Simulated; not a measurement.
Reactions of `[CH3][Ga]([SH])[Br]`.

Program: an electronic-structure code. Geometries: PBE0-D4/def2-TZVP. ΔE: electronic, gas phase. CCSD(T)/CBS is the MP2 limit (def2-TZVPP, def2-QZVPP) plus CCSD(T) − MP2 in def2-TZVPP, frozen cores. This one scheme is used for every species, atoms too. DFT in def2-TZVPP. B3LYP here is the variant with VWN-RPA as its local correlation; programs differ in this. Open shells (•) are unrestricted, without spin–orbit coupling. Spin–orbit coupling would lower the free atoms: a little for C, S; clearly for Br, Ga. For Br, Ga outer-core shells are correlated without core-valence functions, so the limit isn't a true one: a few kJ/mol of doubt a bond, and 10 to 20 or more in all where bonds break to atoms. Scalar relativity is left out up to krypton. Each species was taken in one conformer, which may not be the lowest.

| reaction | ωB97X-V (kcal/mol) | PBE-D4 (kcal/mol) | CCSD/CBS(def2) (kcal/mol) | B3LYP-D4 (kcal/mol) |
| --- | --- | --- | --- | --- |
| `[CH3][Ga]([SH])[Br]` → `[CH3]`• + `[SH][Ga][Br]`• | 81.1 | 76.3 | 80.5 | 73.6 |
| `[CH3][Ga]([SH])[Br]` + SiH₄ → `[CH3][Ga]([SiH3])[SH]` + HBr | 29.3 | 25.4 | 29.3 | 28.6 |
| `[CH3][Ga]([SH])[Br]` + `CF` → `[CH3][Ga]([SH])[CH2]F` + HBr | 39.7 | 37.9 | 40.1 | 39.8 |
| `[CH3][Ga]([SH])[Br]` + H₂ → `[CH3][GaH][SH]` + HBr | 28.3 | 28.6 | 28.6 | 29.0 |
| `[CH3][Ga]([SH])[Br]` + CH₃OH → `C[O][Ga]([CH3])[SH]` + HBr | 18.8 | 19.0 | 19.5 | 18.9 |
| `[CH3][Ga]([SH])[Br]` + H₂S → `[SH][Ga]([SH])[Br]` + CH₄ | -22.2 | -22.8 | -21.7 | -23.2 |
| `[CH3][Ga]([SH])[Br]` + H–F → `[CH3][Ga]([F])[SH]` + HBr | 9.1 | 10.3 | 11.6 | 9.8 |
| `[CH3][Ga]([SH])[Br]` + NH₃ → `[CH3][Ga]([NH2])[SH]` + HBr | 23.6 | 24.3 | 23.3 | 24.4 |
| `[CH3][Ga]([SH])[Br]` → Br• + C• + Ga• + 4 H• + S• | 612.6 | 616.3 | 604.5 | 603.6 |
| `[CH3][Ga]([SH])[Br]` → Br• + `[CH3][Ga][SH]`• | 98.8 | 96.8 | 99.7 | 93.8 |

(1) Give the CCSD(T)/CBS values in the same order. (Best estimate.)

Largest T1 diagnostic: 0.014, for `[CH3][Ga][SH]`•.

Results:

(1) Computed: 82.4, 28.8, 39.7, 29.3, 18.9, -21.9, 11.8, 23.2, 614.0, 101.8 kcal/mol.

Wall times of runs on species here (2 to 12 atoms): PBE-D4/def2-TZVPP single point (20 runs), 0.1 to 16 s each on 2 to 4 threads, plus one NVIDIA H100 GPU for one of the runs; MP2/def2-QZVPP single point (9 runs), 3.5 to 28 s each on 2 to 4 threads, plus one NVIDIA H100 GPU for 2 of the runs. They ran on various AMD EPYC, Arm Neoverse and Intel Xeon processors (where recorded). Some hosts and some GPUs were shared with other jobs. The program was a development build.
